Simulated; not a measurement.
Species: the einsteinium ion Es38+. Configuration: [Kr] 4d10 4f14 5s1. Method: scalar-relativistic Kohn-Sham, exchange-only LDA, spin-polarised, spherical densities, point nucleus; open shells are filled with parallel spins first (spin-orbit coupling, left out, can overturn this in heavy ions); computed with a radial shooting solver on a logarithmic mesh with Libxc functionals.

Radial electron density D(r) = 4 pi r^2 rho(r):

r (bohr)  D(r) (e/bohr)  spin D(r)
0.002081          73.48     0.0993
0.002688          92.43      0.119
0.003472          112.2      0.133
0.004485          130.1      0.137
0.005793          142.7      0.123
0.007483          146.7     0.0875
0.009666          141.2     0.0382
0.01249           131.0    0.00134
0.01613           126.9     0.0197
0.02083           140.3      0.121
0.02691           170.4      0.256
0.03477           195.7      0.281
0.04491           190.3      0.114
0.05801           163.1   -0.00528
0.07494           159.0      0.275
0.0968            185.7      0.567
0.125             181.3      0.175
0.1615            134.8     0.0968
0.2086            122.5      0.991
0.2695            135.8      0.550
0.3482            100.4      0.121
0.4497            41.75       2.31
0.5809            10.20       2.72
0.7504            1.491      0.889
0.9694          0.09849     0.0816
1.252          0.001832    0.00171

D(r) has 4 maxima, at r = 0.00731, 0.0380, 0.108, 0.263 bohr, and minima at 0.0154, 0.0675, 0.193 bohr, inside which lie 1.82, 10.74, 30.62 electrons.

Time and hardware: the calculation behind this took 0.26 s on one thread (processor not recorded).
